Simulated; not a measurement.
All-electron atom: Pu LXXVII in [Ar] (the NIST ground configuration).

Method: scalar-relativistic Kohn-Sham, PBE, spin-polarised, spherical densities, finite nucleus; Fermi nuclear charge, rms radius 5.8948 fm; computed with a radial shooting solver on a logarithmic mesh with Libxc functionals.

Energy parts (hartree):
| part | energy |
|---|---|
| total | -22380.6123 |
| kinetic | 27670.8194 |
| electron-nucleus | -51819.1544 |
| Hartree | 2011.2581 |
| exchange-correlation | -243.5355 |

Orbitals (lengths in bohr, moments of r in powers of bohr; r(90%) holds 90 % of the orbital's charge):
| orbital | occ. | eigenvalue (hartree) | r(90%) | <r^4> |
|---|---|---|---|---|
| 1s | 2 | -4736.276 | 0.0245 | 1.746e-07 |
| 2s | 2 | -1086.673 | 0.0860 | 0.00002277 |
| 2p | 6 | -939.2810 | 0.0841 | 0.00002082 |
| 3s | 2 | -426.5646 | 0.198 | 0.0006515 |
| 3p | 6 | -384.3999 | 0.204 | 0.0007316 |

The highest occupied level is 3p at -10460.1 eV. The density falls to 0.001 e/bohr^3 at r = 0.45 bohr. Summed over all electrons, <r^2> = 0.2007 bohr^2, which gives a Langevin (diamagnetic) susceptibility term of -0.159 x 10^-6 cm^3/mol.

The calculation behind this took 0.11 s on one thread (processor not recorded).
